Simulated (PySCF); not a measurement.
Record of a relaxation.

Species: C7H2N2.
Bonds: C1–C2 (triple), C2–C3, C3–C4 (double), C4–C5 (double), C5–C6, C6–N7 (triple), C3–C8, C8–N9 (triple). Hydrogens: H10 on C1; H11 on C5.

Computed by this run: PySCF, PBE0-D3(BJ)/def2-SVP geometry optimisation, gas phase; density fitting, grid level 2; the optimiser is geomeTRIC in internal coordinates, started from a GFN2-xTB structure. The frame can shift and turn from step to step; on so coarse a grid that alone can change the energy by a few meV, and forces under 0.02 eV/Å are noise.

Step 0: E = -10246.1686 eV, largest atomic force 1.877 eV/Å
```
atom  x, y, z in Å  |  force x, y, z in eV/Å
C1      2.566    1.253    0.633    0.081   0.098   0.038
C2      1.694    0.510    0.280   -0.632  -0.291  -0.209
C3      0.688   -0.402   -0.134    0.409   0.107   0.071
C4     -0.547   -0.050   -0.404   -0.080   0.020  -0.118
C5     -1.784    0.276   -0.645   -0.154   0.051  -0.010
C6     -2.766    0.270    0.372    0.796  -0.013  -0.732
N7     -3.569    0.273    1.188   -1.326   0.009   1.308
C8      1.092   -1.761   -0.263   -0.504   0.967   0.048
N9      1.434   -2.847   -0.367    0.568  -1.781  -0.166
H10     3.322    1.911    0.945    0.835   0.704   0.337
H11    -2.126    0.570   -1.630    0.008   0.129  -0.566
```

Step 1: E = -10246.2550 eV, largest atomic force 0.192 eV/Å
```
atom  x, y, z in Å  |  force x, y, z in eV/Å
C1      2.596    1.313    0.523    0.121   0.141   0.051
C2      1.729    0.545    0.171    0.011  -0.122  -0.021
C3      0.742   -0.406   -0.235   -0.119   0.029  -0.011
C4     -0.516   -0.061   -0.470    0.023   0.001   0.030
C5     -1.760    0.282   -0.696    0.001   0.011  -0.113
C6     -2.759    0.282    0.324   -0.011   0.002   0.027
N7     -3.580    0.289    1.142   -0.020   0.006  -0.003
C8      1.125   -1.787   -0.382    0.084   0.030   0.017
N9      1.456   -2.891   -0.495   -0.018  -0.026  -0.014
H10     3.364    1.999    0.839   -0.079  -0.059  -0.034
H11    -2.069    0.584   -1.709    0.008  -0.013   0.068
```

Step 2: E = -10246.2562 eV, largest atomic force 0.078 eV/Å
```
atom  x, y, z in Å  |  force x, y, z in eV/Å
C1      2.602    1.312    0.520   -0.024   0.012  -0.008
C2      1.735    0.540    0.176    0.033  -0.029   0.021
C3      0.742   -0.409   -0.223   -0.050   0.011  -0.059
C4     -0.516   -0.065   -0.456   -0.015   0.005   0.068
C5     -1.760    0.279   -0.687    0.007   0.013  -0.046
C6     -2.772    0.285    0.322    0.034  -0.017   0.028
N7     -3.605    0.299    1.127   -0.009   0.006  -0.013
C8      1.132   -1.787   -0.384    0.039  -0.002   0.026
N9      1.464   -2.889   -0.510   -0.013  -0.004  -0.010
H10     3.366    2.004    0.826    0.003   0.002  -0.001
H11    -2.061    0.582   -1.699   -0.005   0.001  -0.005
```

Step 3: E = -10246.2567 eV, largest atomic force 0.082 eV/Å
```
atom  x, y, z in Å  |  force x, y, z in eV/Å
C1      2.596    1.314    0.520   -0.070  -0.034  -0.027
C2      1.735    0.534    0.178    0.042   0.010   0.024
C3      0.742   -0.415   -0.222   -0.002   0.003  -0.034
C4     -0.516   -0.067   -0.453    0.006  -0.010   0.010
C5     -1.757    0.281   -0.689    0.007  -0.001   0.030
C6     -2.766    0.288    0.324   -0.004  -0.003   0.000
N7     -3.600    0.304    1.128   -0.001   0.003  -0.006
C8      1.135   -1.792   -0.385   -0.001  -0.003   0.013
N9      1.464   -2.894   -0.515   -0.007   0.009  -0.004
H10     3.354    2.012    0.824    0.033   0.023   0.012
H11    -2.057    0.587   -1.700   -0.004   0.004  -0.019
```

Step 4: E = -10246.2569 eV, largest atomic force 0.029 eV/Å
```
atom  x, y, z in Å  |  force x, y, z in eV/Å
C1      2.593    1.316    0.519   -0.027  -0.002  -0.010
C2      1.737    0.531    0.177    0.016   0.000   0.002
C3      0.745   -0.418   -0.224    0.019   0.002   0.009
C4     -0.514   -0.069   -0.448   -0.014  -0.012   0.003
C5     -1.754    0.281   -0.683   -0.005   0.001   0.011
C6     -2.768    0.290    0.325    0.011  -0.003   0.000
N7     -3.608    0.309    1.123    0.000   0.002  -0.004
C8      1.137   -1.795   -0.386   -0.013   0.001  -0.005
N9      1.463   -2.898   -0.518   -0.001   0.005   0.001
H10     3.349    2.017    0.822    0.014   0.004   0.006
H11    -2.053    0.588   -1.695    0.000   0.003  -0.013
```

Step 5: E = -10246.2569 eV, largest atomic force under 0.02 eV/Å
```
atom  x, y, z in Å  |  force x, y, z in eV/Å
C1      2.594    1.317    0.518    0.004   0.017   0.002
C2      1.739    0.530    0.178   -0.007  -0.008  -0.003
C3      0.745   -0.418   -0.222    0.017   0.005   0.005
C4     -0.514   -0.070   -0.445   -0.004  -0.002   0.001
C5     -1.754    0.281   -0.682   -0.005   0.002  -0.002
C6     -2.769    0.290    0.325    0.003   0.000  -0.001
N7     -3.610    0.309    1.121   -0.001   0.000   0.001
C8      1.136   -1.795   -0.386   -0.008  -0.002  -0.003
N9      1.461   -2.899   -0.521    0.002  -0.002   0.000
H10     3.351    2.019    0.821   -0.002  -0.009  -0.001
H11    -2.050    0.588   -1.695    0.003  -0.001   0.002
```

Task: Summarise the path.

Result: The energy falls by 0.0883 eV from step 0 to step 5; nine tenths of that is first reached at step 1. It falls at every step. The largest force goes from 1.877 to under 0.02 eV/Å. Among the bonds C1–H10 changes most, from 1.049 to 1.076 Å; the atoms move by 0.060 Å rms after alignment.

What follows is the cost of the whole optimisation. Hardware: one thread, Arm Neoverse V1 (aarch64), shared host. Cost: 45 s wall, 0.66 GiB resident at most.
